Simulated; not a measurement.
Results of a calculation; reference values are marked as such.
Question: The nobelium ion No13+ is in [Hg] 5f(5/2: 6, 7/2: 1) 6p(1/2: 2, 3/2: 0). Level of theory: Dirac Kohn-Sham, relativistic LDA (MacDonald-Vosko exchange, VWN5 correlation), spin-unpolarised, spherical densities, finite nucleus; Fermi nuclear charge, rms radius of each element as measured or else 0.836 A^(1/3) + 0.57 fm (a radial shooting solver on a logarithmic mesh with Libxc functionals). Sub-shells are occupied by j as written (lower j first in brackets). One electron is removed from 5f5/2, 6p1/2, 5f7/2, 6s1/2 in turn, with full relaxation. Which removal costs least, and what does each cost?

Answer: 5f7/2 244.67 eV; 5f5/2 248.26 eV; 6p1/2 256.74 eV; 6s1/2 287.51 eV. The 5f7/2 electron leaves first.

Cost: 5 timed runs behind this took 0.14 s of wall time each, on one thread (processor not recorded).
